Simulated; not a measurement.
Gas-phase electronic energies from the program, PBE0-D4/def2-TZVP geometries. CCSD(T)/CBS is the MP2 limit (def2-TZVPP, def2-QZVPP) plus CCSD(T) − MP2 in def2-TZVPP, frozen cores. Functionals use def2-TZVPP. B3LYP here is the variant with VWN-RPA as its local correlation; programs differ in this. Each species was taken in one conformer, which may not be the lowest.

Consider the redistribution: `C=NB(F)[SiH3]` + `FB(F)C[SiH3]` → `FB([SiH3])C[SiH3]` + `C=NB(F)F`.

`C=NB(F)[SiH3]`:

```xyz
10

C     1.573   -1.391    0.714
N     0.509   -0.754    0.727
B    -0.635   -0.012    0.648
F    -1.543   -0.070    1.638
Si   -0.944    1.169   -0.972
H     1.637   -2.393    0.276
H     2.493   -0.982    1.144
H    -1.104    2.593   -0.564
H    -2.184    0.761   -1.690
H     0.198    1.079   -1.922
```

`FB(F)C[SiH3]`:

Cartesian coordinates in Å:
```
F 0.205 -0.790 -2.321
B -0.604 -0.281 -1.405
F -1.866 -0.679 -1.460
C -0.098 0.688 -0.312
Si 0.506 -0.215 1.230
H -0.897 1.362 0.011
H 0.745 1.281 -0.678
H -0.596 -1.018 1.819
H 0.975 0.775 2.233
H 1.631 -1.123 0.884
```

`FB([SiH3])C[SiH3]`:

```xyz
13

F    -1.826   -1.234   -0.463
B    -0.788   -0.403   -0.584
Si   -1.217    1.562   -0.935
C     0.634   -0.974   -0.392
Si    1.174   -0.720    1.402
H    -1.947    1.702   -2.226
H     0.021    2.386   -1.008
H    -2.085    2.114    0.143
H     1.378   -0.439   -0.990
H     0.693   -2.048   -0.597
H     0.285   -1.476    2.321
H     2.571   -1.193    1.575
H     1.108    0.723    1.754
```

`C=NB(F)F`:

Cartesian coordinates in Å:
```
C 1.163 -0.275 0.448
N 0.217 0.417 0.024
B -1.104 0.332 -0.435
F -1.371 0.214 -1.727
F -2.126 0.484 0.396
H 1.109 -1.365 0.567
H 2.112 0.193 0.726
```

| level | ΔE (eV) |
| --- | --- |
| PBE0-D4 | 0.35 |
| B3LYP-D4 | 0.35 |
| ωB97M-V | 0.33 |
| r2SCAN | 0.39 |
| PBE0 | 0.37 |
| SCS-MP2/def2-TZVPP | 0.32 |
| SCS-MP2/def2-QZVPP | 0.32 |
| MP2/CBS(def2) | 0.34 |

What does CCSD(T)/CBS give? (Estimate.)

The calculation gave: +0.32 eV. The listed levels differ from it by 0.03, 0.03, 0.01, 0.07, 0.05, 0.00, 0.00, 0.02 eV.

Largest T1 diagnostic among the species: 0.015.

From PBE to PBE0 (25 % exact exchange), in def2-TZVPP and without D4, ΔE moves by −0.03 eV. In def2-TZVPP, CCSD(T) changes the Hartree–Fock value by +0.05 eV (the triples alone add +0.01 eV) and MP2 changes it by +0.07 eV. The D4 term adds −0.04 eV with B3LYP and −0.02 eV with PBE0; it sums over pairs of atoms, weighted by their polarisabilities, and B3LYP, whose exchange is more repulsive, gets the larger term.

CCSD(T)/CBS has its own doubt, a few kJ/mol and more with outer-core shells, so smaller differences from it don't rank the levels.

Wall-clock times of runs on species here (7 to 13 atoms): PBE0-D4/def2-TZVPP single point (4 runs), 2.1 to 4.4 s each; B3LYP-D4/def2-TZVPP single point (4 runs), 2.7 to 7 s each; B97M-V/def2-TZVPP single point (2 runs), 8 to 14 s each; MP2/def2-QZVPP single point (4 runs), 14 to 31 s each; CCSD(T)/def2-TZVPP single point (4 runs), 71 s to 4.4 min each; PBE0-D4/def2-TZVP vibrational analysis (2 runs), 74 s to 3.5 min each. They ran on 2 to 4 threads of Arm Neoverse V1 or Arm Neoverse V2. The hosts were shared, and the program was a development build.
